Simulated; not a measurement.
Cartesian coordinates in Å:
```
N 0.193 -0.474 -1.532
Si 0.911 0.009 -0.053
C -0.402 0.166 1.315
F -0.753 -1.107 1.771
S -1.821 1.090 0.750
H 0.045 -1.442 -1.762
H 0.251 0.105 -2.352
H 1.522 1.347 -0.246
H 1.911 -0.981 0.426
H -0.014 0.721 2.176
H -1.843 0.565 -0.491
```

The species carries charge 0 and has multiplicity 1.

(1) List the PBE/def2-TZVPP orbital energies in eV. (An estimate is asked.)

Answers

(1) The program gave: Occupied: -2395.82, -1779.88, -659.67, -380.41, -271.33, -208.77, -154.93, -154.83, -154.67, -137.59, -94.34, -94.32, -94.31, -29.72, -21.46, -19.39, -15.79, -13.54, -12.60, -12.31, -11.20, -10.85, -9.87, -9.35, -8.40, -8.10, -7.13, -6.42, -5.99. Lowest empty: -0.73, -0.29, 0.38, 0.62, 1.07, 1.18, 1.52, 1.60.
